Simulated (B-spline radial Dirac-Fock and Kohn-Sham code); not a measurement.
## The L3-M45M45 Auger spectrum of Cm⁴⁴⁺

System: the Cm⁴⁴⁺ ion, 1s2 2s2 2p6 3s2 3p6 3d10 4s2 4p6 4d10 4f6.

Level of theory: Dirac-Fock (average of configuration) total-energy differences with a finite nucleus, the Breit interaction including its frequency dependence, and self-energy and vacuum-polarisation corrections; a radial B-spline solver. The two-hole levels come from diagonalising the Coulomb interaction among the jj configurations; intensities are independent-particle Coulomb rates. Kinetic energies are from the vacuum level. Correlation and solid-state effects are left out. Open outer shells are spectators and are not coupled to the holes.

| kinetic energy (eV) | J | leading jj holes (weight) | leading LS term (weight) |
| --- | --- | --- | --- |
| 8511.8 | 0 | M4M4 (1.00) | ³P0 (0.55) |
| 8544.2 | 2 | M4M4 (1.00) | ³F2 (0.64) |
| 8750.8 | 4 | M4M5 (1.00) | ¹G4 (0.83) |
| 8751.9 | 1 | M4M5 (1.00) | ³P1 (1.00) |
| 8758.1 | 2 | M4M5 (1.00) | ³P2 (0.51) |
| 8771.3 | 3 | M4M5 (1.00) | ³F3 (1.00) |
| 8947.7 | 0 | M5M5 (1.00) | ¹S0 (0.55) |
| 8975.4 | 2 | M5M5 (1.00) | ¹D2 (0.49) |
| 8987.0 | 4 | M5M5 (1.00) | ³F4 (0.83) |

The intensity is shared as follows: 8750.8 eV 47.2 %, 8987.0 eV 25.8 %, 8771.3 eV 8.0 %, 8975.4 eV 7.8 %, 8758.1 eV 6.1 %, 8544.2 eV 2.7 %, 8947.7 eV 1.5 %, 8511.8 eV 0.5 %, 8751.9 eV 0.5 %.

The strongest line, by its leading LS label ¹G4, lies at 8750.8 eV. The mean weight of the leading component is 1.00 in jj and 0.71 in LS coupling, so jj labels describe these levels better.

Values without a named source are computed, but for edge energies of neutral atoms, which are taken from tables.
